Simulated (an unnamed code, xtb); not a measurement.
One start relaxed at several levels (xtb for GFN2-xTB, else the unnamed code in def2-TZVP; the unnamed code runs unrestricted): Cl2HSi (intended: SMILES Cl[SiH]Cl), all coordinates scaled by 1.25.

```xyz
4

Cl     1.0716    -1.7874     1.0294
Si    -0.0523     0.3957     0.4265
Cl     0.8325     1.2350    -1.7883
H     -1.8518     0.1566     0.3324
```
Charge 0, spin multiplicity 2.

Bonds are judged by distance (1.2 times the sum of covalent radii, 1.32 for bridging hydrogen, 1.5 where pieces are held stiffly; atoms across a flat four-ring of two O, N, S or halogen bridges, and doubly bridged s-block atoms, are not joined).

The multiplicity alone is fixed; the levels may sit in different spatial states.

```
level     first stationary point  lowering from it (kcal/mol)  final structure  point group  Cl–Si bonds (Å)  Si–H bonds (Å)  lowest mode (cm⁻¹)  rough cost (core-s, shared machine)
--------  ----------------------  ---------------------------  ---------------  -----------  ---------------  --------------  ------------------  -----------------------------------
GFN2-xTB                 minimum                          0.0       same bonds           Cs            2.022           1.451                 147                                    -
PBE                      minimum                          0.0       same bonds           Cs            2.066           1.502                 170                                   40
PBE0                     minimum                          0.0       same bonds           Cs              ___             ___                 ___                                   80
```

Question: Estimate the withheld PBE0 entries.

Answer: 
- PBE0, Cl–Si bonds (Å): 2.047
- PBE0, Si–H bonds (Å): 1.488
- PBE0, lowest mode (cm⁻¹): 178

GFN2-xTB: This xTB method has no spin polarisation; the multiplicity only sets the occupations.
PBE, PBE0: At the end point <S²> = 0.75.
